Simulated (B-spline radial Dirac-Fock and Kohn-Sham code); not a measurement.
**Electron momentum distribution of Th: Compton profiles**

System: the free thorium atom in the configuration [Rn] 6d3 7s1 (an excited configuration).

Input file task.json (cfg lists n, l and occupation; rrms is the nuclear radius in fm):

```json
{"items": [{
  "Z": 90,
  "q": 0,
  "cfg": [[1, 0, 2], [2, 0, 2], [2, 1, 6], [3, 0, 2], [3, 1, 6], [3, 2, 10], [4, 0, 2], [4, 1, 6], [4, 2, 10], [4, 3, 14], [5, 0, 2], [5, 1, 6], [5, 2, 10], [6, 0, 2], [6, 1, 6], [6, 2, 3], [7, 0, 1]],
  "A": 232,
  "rrms": 5.7848,
  "do": ["scatter"],
  "s": [0.0, 0.05, 0.1, 0.15, 0.2, 0.25, 0.3, 0.35, 0.4, 0.45, 0.5, 0.6, 0.7, 0.8, 0.9, 1.0, 1.1, 1.2, 1.4, 1.6, 1.8, 2.0, 2.5, 3.0, 3.5, 4.0, 5.0, 6.0],
  "pz": [0, 0.1, 0.13, 0.18, 0.23, 0.31, 0.41, 0.54, 0.72, 0.95, 1.3, 1.7, 2.2, 3.0, 3.9, 5.2, 6.9, 9.1, 12.0, 16.0, 21.0],
  "hv_scatter": [1000, 2000, 10000, 17479.3, 20000, 30000, 50000, 100000]
}]}
```

Launch: `python xray_run.py task.json out`

Model: the impulse approximation on Dirac-Fock orbitals of the configuration average with a finite nucleus. Program: a radial B-spline solver. pz is in atomic units of momentum; subshell profiles are per electron, for a selection of subshells; open shells are spread over both j values by their weights.

| pz | J total | J 4d3/2 | J 5p3/2 | J 5d3/2 | J 7s1/2 |
| --- | --- | --- | --- | --- | --- |
| 0 | 13.38 | 0.0611 | 0.181 | 0.152 | 1.90 |
| 0.1 | 13.08 | 0.0611 | 0.181 | 0.152 | 1.63 |
| 0.13 | 12.90 | 0.0611 | 0.181 | 0.152 | 1.46 |
| 0.18 | 12.56 | 0.0611 | 0.181 | 0.152 | 1.16 |
| 0.23 | 12.19 | 0.0611 | 0.181 | 0.152 | 0.854 |
| 0.31 | 11.65 | 0.0611 | 0.181 | 0.152 | 0.465 |
| 0.41 | 11.07 | 0.0611 | 0.181 | 0.152 | 0.194 |
| 0.54 | 10.37 | 0.0611 | 0.180 | 0.152 | 0.0883 |
| 0.72 | 9.319 | 0.0611 | 0.179 | 0.152 | 0.0786 |
| 0.95 | 7.971 | 0.0611 | 0.174 | 0.152 | 0.0595 |
| 1.3 | 6.457 | 0.0611 | 0.162 | 0.148 | 0.0199 |
| 1.7 | 5.534 | 0.0611 | 0.138 | 0.139 | 0.00620 |
| 2.2 | 4.835 | 0.0609 | 0.0998 | 0.118 | 0.00533 |
| 3 | 3.813 | 0.0600 | 0.0461 | 0.0720 | 0.00274 |
| 3.9 | 2.958 | 0.0574 | 0.0180 | 0.0312 | 0.000752 |
| 5.2 | 2.334 | 0.0494 | 0.0127 | 0.00834 | 0.000549 |
| 6.9 | 1.802 | 0.0338 | 0.00961 | 0.00561 | 0.000259 |
| 9.1 | 1.228 | 0.0157 | 0.00306 | 0.00419 | 6.90e-05 |
| 12 | 0.7705 | 0.00468 | 0.00126 | 0.00137 | 5.80e-05 |
| 16 | 0.4603 | 0.00234 | 0.00101 | 0.000398 | 1.92e-05 |
| 21 | 0.2677 | 0.00213 | 0.000325 | 0.000361 | 6.00e-06 |

J(0) = 13.38. The 7s1/2 subshell gives the largest part, 14 %.

Mean momentum ⟨p⟩ by subshell (a.u.): 1s1/2 107, 2s1/2 38.0, 2p1/2 49.4, 2p3/2 40.3, 3s1/2 18.9, 3p1/2 22.5, 3p3/2 19.8, 3d3/2 23.8, 3d5/2 22.9, 4s1/2 10.1, 4p1/2 11.3, 4p3/2 10.2, 4d3/2 11.4, 4d5/2 11.1, 4f5/2 12.0, 4f7/2 11.9, 5s1/2 4.91, 5p1/2 5.27, 5p3/2 4.76, 5d3/2 4.78, 5d5/2 4.63, 6s1/2 2.08, 6p1/2 2.11, 6p3/2 1.84, 6d3/2 1.27, 6d5/2 1.20, 7s1/2 0.590.

Values without a named source are computed, but for edge energies of neutral atoms, which are taken from tables.
